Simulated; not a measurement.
BrCs, quintet, at a GFN2-xTB geometry of the parent state (such geometries of metal compounds can be far from the true shape) (a higher spin typed on purpose: for a closed-shell molecule this is an excited state) (core potentials on Cs).

The input:
Input:
```yaml
crystal:
  periodic: [false, false, false]
  atoms:
    - {symbol: Cs, position_ang: [-0.00000000, -0.00000000, -1.19327963]}
    - {symbol: Br, position_ang: [0.00000000, 0.00000000, 1.87515370]}
basis:
  gaussian:
    orbitals: def2-SV_P_.json
hamiltonian:
  xc: b3lyp
magnetization: {spin_polarized: false, initial_magnetization: 4}
```
The basis file holds def2-SV(P) in the JSON format of the Basis Set Exchange.

### Question
Give the total energy at the level the program with B3LYP/def2-SV(P).

### Answer
-2593.629420 Ha

### Question
Estimate the number of basis functions that B3LYP/def2-SV(P) returns for this input.

### Answer
56
